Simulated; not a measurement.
Geometry optimisation, UKS PBE/def2-SVP.

Input file:

```yaml
crystal:
  periodic: [false, false, false]
  atoms:
    - { symbol: Ge, position_ang: [0.03006, -0.03826, -0.190264] }
    - { symbol: H, position_ang: [0.148431, 0.0038, 1.362565] }
    - { symbol: H, position_ang: [1.421975, -0.001093, -0.861726] }
    - { symbol: H, position_ang: [-0.851779, 1.153956, -0.670132] }
    - { symbol: O, position_ang: [-0.665595, -1.615972, -0.724374] }
    - { symbol: H, position_ang: [-1.521717, -1.774985, -0.283162] }
    - { symbol: C, position_ang: [0.035002, 0.047304, 3.670211] }
    - { symbol: F, position_ang: [-0.717348, -0.993477, 4.019445] }
    - { symbol: F, position_ang: [1.262807, -0.062141, 4.166796] }
    - { symbol: F, position_ang: [-0.532237, 1.191269, 4.043841] }
magnetization:
  spin_polarized: true
  initial_magnetization: 1
basis:
  gaussian: { orbitals: def2-SVP }
hamiltonian:
  xc: pbe
relax:
  f_tol: 0.03
  max_steps: 50
```

Launched with:

```bash
$ dft run input.yaml --threads 4 --pin off --max-ram 5120MiB --backend cpu --events-out ev --progress --plain --runs-dir out
```

Problem. Where does it end, and by what steps?

Solution. The forces met the threshold. After 4 steps the energy has fallen by 0.004 eV; H6 moved furthest, 0.21 Å.

```csv
step,energy less start (eV),largest force component (eV/Å),accepted
0,0.0000,0.201,yes
1,-0.0027,0.052,yes
2,-0.0038,0.071,yes
3,-0.0042,0.067,yes
4,-0.0045,0.021,yes
```

```xyz
10
Properties=species:S:1:pos:R:3
Ge 0.019 -0.059 -0.260
H 0.138 0.000 1.300
H 1.414 -0.005 -0.922
H -0.884 1.112 -0.750
O -0.650 -1.648 -0.793
H -1.567 -1.758 -0.482
C 0.063 0.067 3.809
F -0.696 -0.971 4.145
F 1.282 -0.041 4.327
F -0.510 1.214 4.161
```

Whether the end is a true minimum wasn't checked by a vibrational analysis.

Run time: 20 s on 4 threads of Arm Neoverse N1 (shared host), peak memory 0.2 GiB.
